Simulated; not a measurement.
Program: an electronic-structure code.

Input:

```yaml
accuracy: low
crystal:
  lattice:
    - [8.051748, 0.0, 0.0]
    - [0.0, 8.051748, 0.0]
    - [0.0, 0.0, 8.051748]
  atoms:
    - { symbol: C, position: [0.00448593, 0.11786622, 0.30505987] }
    - { symbol: C, position: [-0.04533893, -0.04580954, 0.34920442] }
    - { symbol: "N", position: [-0.09153653, -0.17814507, 0.39327432] }
    - { symbol: H, position: [0.0237979, 0.19594434, 0.42278966] }
    - { symbol: H, position: [0.12602535, 0.11808222, 0.23890867] }
    - { symbol: H, position: [-0.09208066, 0.17030316, 0.2188898] }
    - { symbol: C, position: [0.65436509, 0.06252492, 0.60803895] }
    - { symbol: C, position: [0.70064635, 0.06689725, 0.78621217] }
    - { symbol: "N", position: [0.73173528, 0.09565764, 0.9231139] }
    - { symbol: H, position: [0.73989028, 0.14879383, 0.54522457] }
    - { symbol: H, position: [0.67563825, -0.05704279, 0.56304029] }
    - { symbol: H, position: [0.52754448, 0.10538165, 0.58800874] }
    - { symbol: C, position: [0.05653184, 0.55228154, 0.17748347] }
    - { symbol: C, position: [0.06076472, 0.6931073, 0.06007805] }
    - { symbol: "N", position: [0.05507897, 0.80556863, -0.03461788] }
    - { symbol: H, position: [-0.0658868, 0.53416292, 0.22504791] }
    - { symbol: H, position: [0.10405591, 0.43951806, 0.11105197] }
    - { symbol: H, position: [0.13513536, 0.58390258, 0.28579178] }
    - { symbol: C, position: [0.62006665, 0.73163562, 0.04095319] }
    - { symbol: C, position: [0.52130999, 0.57933097, 0.02641886] }
    - { symbol: "N", position: [0.42706842, 0.4693719, 0.00866363] }
    - { symbol: H, position: [0.72106139, 0.72971869, -0.05198625] }
    - { symbol: H, position: [0.54413336, 0.8467421, 0.05113727] }
    - { symbol: H, position: [0.68549354, 0.71059407, 0.16619856] }
    - { symbol: C, position: [0.19239543, 0.11470725, 0.77289793] }
    - { symbol: C, position: [0.07252729, 0.2423656, 0.73893131] }
    - { symbol: "N", position: [-0.02847819, 0.34412579, 0.73346873] }
    - { symbol: H, position: [0.24192922, 0.07304563, 0.65242416] }
    - { symbol: H, position: [0.29294112, 0.16844822, 0.84549602] }
    - { symbol: H, position: [0.13710966, 0.00593867, 0.83883373] }
    - { symbol: C, position: [0.27512557, 0.64175857, 0.59735687] }
    - { symbol: C, position: [0.32334279, 0.75413786, 0.46560927] }
    - { symbol: "N", position: [0.36218638, 0.86882071, 0.38470903] }
    - { symbol: H, position: [0.13637685, 0.61554571, 0.61652331] }
    - { symbol: H, position: [0.34194681, 0.52175487, 0.62783281] }
    - { symbol: H, position: [0.29175961, 0.72088569, 0.71437749] }
basis:
  ecutwfc: 420.0
kpoints:
  mp_grid: { grid: [1, 1, 1] }
hamiltonian:
  xc: pbe
  dispersion: d3bj
scf:
  occupations: { method: fermi_dirac, width: 0.05 }
  lower_state_search: "off"
  max_iter: 3
md:
  timestep: 0.5
  n_steps: 25
  ensemble: nve
  temperature: 350.0
  initial_velocities: maxwell_boltzmann
  seed: 744942
```

Run as:

```bash
$ dft run input.yaml --threads 1 --pin off --max-ram 3072MiB --backend cpu --events-out ev --progress --plain --runs-dir out
```

Q: What happens when this is run?

A: No converged result was reached.

```
[...]
Error: did not converge after 3 iterations: dr2 = 1.25e-2 (threshold 3.60e-8), under the density mixer `msr1`, which `scf.mixing.algorithm: auto` chose by the deck's other keys (type `scf.mixing.algorithm: msr1` to keep it); raise `scf.max_iter`, which need not help a stalled SCF, or adjust the mixing (`scf.mixing`) or, under a smearing, its width (`scf.occupations.width`, in either direction: another width is another result); this run sums exchange and correlation on more points than the dense …
```

Time and hardware: the run behind this (36 atoms in its input, 3 SCF iterations) lasted 2 s of wall time on one thread of Arm Neoverse V2, with a peak memory of 0.42 GiB. The host was shared, and the program was a development build.
